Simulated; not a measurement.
C₁₀H₁₈O₄RuSn₂⁻, that is trans-Ru(SnMe3)2(CO)4 with one electron more. Charge -1, multiplicity 2. Geometry PBE-D4/def2-SVP, that of the neutral singlet; atoms count from 1.

Cartesian coordinates in Å:
```
Ru 0.007 0.003 -0.005
Sn -1.739 0.815 -1.953
C -3.792 0.314 -1.402
C -1.621 2.972 -2.284
C -1.284 -0.192 -3.838
H -4.485 0.645 -2.201
H -4.070 0.814 -0.454
H -3.892 -0.781 -1.271
H -1.870 3.517 -1.354
H -0.598 3.254 -2.601
H -2.337 3.265 -3.077
H -0.252 0.048 -4.161
H -1.373 -1.289 -3.712
H -1.993 0.140 -4.622
Sn 1.741 -0.815 1.951
C 1.371 0.304 3.792
C 1.499 -2.942 2.389
C 3.812 -0.464 1.353
H 2.077 -0.025 4.580
H 0.335 0.133 4.141
H 1.514 1.388 3.612
H 0.467 -3.144 2.736
H 1.695 -3.546 1.482
H 2.212 -3.241 3.183
H 4.046 -1.025 0.428
H 3.975 0.615 1.167
H 4.495 -0.797 2.160
C -0.485 -1.827 -0.387
O -0.784 -2.922 -0.621
C 0.499 1.834 0.375
O 0.799 2.929 0.607
C -1.400 0.109 1.317
O -2.242 0.173 2.111
C 1.415 -0.100 -1.325
O 2.259 -0.160 -2.118
```

In the def2 sets Ru, Sn take a core potential; there is no spin–orbit coupling. Single mean-field runs in def2-TZVP are fitted with def2-universal-jkfit. The highest occupied level of the charge -1 doublet lies above zero (up to 1.09 eV). By energy differences its removal costs 0.34 eV (vertical, to the charge 0 singlet, at PBE0-D4/def2-TZVP); self-interaction error and the lack of diffuse functions both raise the level.

(1) Estimate the Mulliken populations of the heavy atoms from the PBE0/def2-TZVP orbitals of the program.

(2) Where does the spin sit?

(3) And the Mayer bond orders between bonded heavy atoms (over 0.3)?

Results:

(1) 
```
atom  charge (e)  spin (α − β)  d electrons
 Ru1       -0.12         -0.12         6.77
 Sn2        0.96          0.00            –
  C3       -0.69          0.00            –
  C4       -0.69          0.00            –
  C5       -0.69          0.00            –
Sn15        0.96          0.00            –
 C16       -0.69          0.00            –
 C17       -0.69          0.00            –
 C18       -0.69          0.00            –
 C28       -0.04          0.21            –
 O29       -0.20          0.06            –
 C30       -0.04          0.22            –
 O31       -0.20          0.06            –
 C32       -0.03          0.22            –
 O33       -0.20          0.07            –
 C34       -0.03          0.22            –
 O35       -0.20          0.07            –
```
Mulliken values and Mayer orders depend strongly on the basis.

(2) Summed by element: Ru -0.12, Sn 0.00, C 0.86, H 0.01, O 0.26, of 1 unpaired in all. Largest on single atoms: C34 0.22, C32 0.22, C30 0.22.

(3) Ru1–Sn2 0.70 (2.74 Å); Ru1–Sn15 0.70 (2.74 Å); Ru1–C28 0.98 (1.93 Å); Ru1–C30 0.98 (1.93 Å); Ru1–C32 0.98 (1.93 Å); Ru1–C34 0.97 (1.93 Å); Sn2–C3 0.81 (2.18 Å); Sn2–C4 0.80 (2.18 Å); Sn2–C5 0.81 (2.19 Å); Sn15–C16 0.81 (2.19 Å); Sn15–C17 0.80 (2.18 Å); Sn15–C18 0.81 (2.18 Å); C28–O29 2.07 (1.16 Å); C30–O31 2.07 (1.16 Å); C32–O33 2.07 (1.16 Å); C34–O35 2.07 (1.16 Å).
